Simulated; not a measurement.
Someone proposes this structure and relaxes it. SnH2(CH3)2, start shape: trigonal monopyramidal, C at the apex.

```xyz
11

Sn    -0.7587     0.0000    -0.9212
C     -0.7587     0.0000     1.3392
H     -1.7862     0.0000     1.7031
H     -0.2450    -0.8898     1.7031
H     -0.2450     0.8898     1.7031
C      1.5017     0.0000    -0.9212
H      1.8656     0.0000     0.1063
H      1.8656    -0.8898    -1.4349
H      1.8656     0.8898    -1.4349
H     -1.6524     1.5479    -0.9212
H     -1.6524    -1.5479    -0.9212
```
Charge 0, spin multiplicity 1.

Task: Describe the outcome of relaxing it with B3LYP (VWN5)-D3(BJ)/def2-TZVP with def2 ECPs, restricted.

Result: After 9 energy evaluations the energy has fallen by 22.2 kcal/mol and the intended bonds are there, in a shape that is tetrahedral. The end point (Cs): first-order saddle, 92i cm⁻¹. The lowest imaginary mode moves mainly H8, H9, H7. The symmetry of the start probably held the run here.
Displaced along the imaginary mode, the structure relaxes by a further 0.48 kcal/mol and now the bonds are those of the previous point, in a shape that is tetrahedral (now against before: another conformation, C–Sn–C–H torsions 60/180° against 0/60/120/180°). The end point (C2v): minimum.

Final geometry:
```xyz
11

Sn    -0.6240     0.0988    -0.5515
C     -0.8762    -0.1288     1.5833
H     -1.9330    -0.0918     1.8447
H     -0.4653    -1.0859     1.9032
H     -0.3540     0.6730     2.1043
C      1.4774     0.0191    -1.0519
H      2.0092     0.8212    -0.5411
H      1.8948    -0.9378    -0.7398
H      1.6142     0.1315    -2.1266
H     -1.2810     1.6068    -1.0538
H     -1.4621    -1.1600    -1.3708
```

Bonds are judged by distance (1.2 times the sum of covalent radii, 1.32 for bridging hydrogen, 1.5 where pieces are held stiffly; atoms across a flat four-ring of two O, N, S or halogen bridges, and doubly bridged s-block atoms, are not joined).
